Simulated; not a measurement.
Dispersion coefficients C6 (hartree bohr^6) between ground-configuration atoms and ions, from the Casimir-Polder integral (3/pi) of alpha_A(iw) alpha_B(iw). Method: non-relativistic Kohn-Sham, exchange-only LDA, spin-polarised, spherical densities, point nucleus; open shells are filled with parallel spins first (spin-orbit coupling, left out, can overturn this in heavy ions); computed with a radial shooting solver on a logarithmic mesh with Libxc functionals. Response by self-consistent Sternheimer equations with the Hartree and adiabatic exchange-only LDA kernel. For heavy and open-shell atoms this level of theory can miss by tens of per cent.

\begin{tabular}{lrrrrrrrr}
C6 & Kr & Se2+ & Ca3+ & C & Xe & O3+ & Nb & Ar \\ \hline
Kr & 152.1 &  &  &  &  &  &  &  \\
Se2+ & 82.94 & 45.49 &  &  &  &  &  &  \\
Ca3+ & 30.05 & 16.88 & 6.994 &  &  &  &  &  \\
C & 95.58 & 51.45 & 17.69 & 61.79 &  &  &  &  \\
Xe & 224.6 & 121.9 & 43.33 & 142.6 & 332.9 &  &  &  \\
O3+ & 13.49 & 7.495 & 2.950 & 8.158 & 19.65 & 1.274 &  &  \\
Nb & 367.5 & 193.9 & 62.34 & 249.8 & 559.4 & 29.83 & 1146 &  \\
Ar & 107.4 & 58.75 & 21.64 & 66.88 & 158.0 & 9.636 & 253.3 & 76.04 \\
\end{tabular}

Static polarisabilities (bohr^3): Kr ([Kr]) 19.23, Se2+ ([Ar] 3d10 4s2 4p2) 9.603, Ca3+ ([Ne] 3s2 3p5) 2.581, C ([He] 2s2 2p2) 14.87, Xe ([Xe]) 30.71, O3+ ([He] 2s2 2p1) 1.368, Nb ([Kr] 4d4 5s1) 100.1, Ar ([Ar]) 12.76. The combination rule 2 Ca Cb / ((alpha_b/alpha_a) Ca + (alpha_a/alpha_b) Cb) gives 2.917 for Ca3+-O3+, against 2.950 from the integral.

Timing: 8 timed runs behind this needed 0.25 to 1.5 s of wall time each (median 0.73 s), on one thread (processor not recorded).
